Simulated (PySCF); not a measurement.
A homologous series of growing length: silicon-germanium chain methyl/methyl. Isolated molecules, 0 K electronic values unless said otherwise. One relaxed conformer stands for each flexible species; it need not be the lowest. Strings in code marks are SMILES.

The T1 excitation (TDA) from two functionals at the same geometries (B3LYP-D3(BJ)/def2-SVP), both in PySCF: PBE-D3(BJ)/def2-TZVP and ωB97X-D3(BJ)/def2-TZVP. Excitations are Tamm–Dancoff values on a coarser integration grid. The basis has no diffuse functions, so Rydberg states are missing or too high.

```json
[
 {"species": "n = 1 (`C[SiH2][GeH2][CH3]` (C–Si–Ge–C torsion 179°))", "PBE-D3(BJ)/def2-TZVP (eV)": "5.61", "ωB97X-D3(BJ)/def2-TZVP (eV)": "6.34"},
 {"species": "n = 2 (`C[SiH2][GeH2][SiH2][GeH2][CH3]`)", "PBE-D3(BJ)/def2-TZVP (eV)": "4.95", "ωB97X-D3(BJ)/def2-TZVP (eV)": "5.73"},
 {"species": "n = 3 (`C[SiH2][GeH2][SiH2][GeH2][SiH2][GeH2][CH3]`)", "PBE-D3(BJ)/def2-TZVP (eV)": "4.37", "ωB97X-D3(BJ)/def2-TZVP (eV)": "5.27"},
 {"species": "n = 4 (`[GeH2]([SiH2][GeH2][SiH2]C)[SiH2][GeH2][SiH2][GeH2][CH3]`)", "PBE-D3(BJ)/def2-TZVP (eV)": "4.05", "ωB97X-D3(BJ)/def2-TZVP (eV)": "5.05"}
]
```

Over these rows, drawn at random from the members with no instability flagged (it was tested for open shells, ions and some series alone), PBE minus ωB97X-D3(BJ): mean -0.85 eV, from -1.00 eV to -0.73 eV.
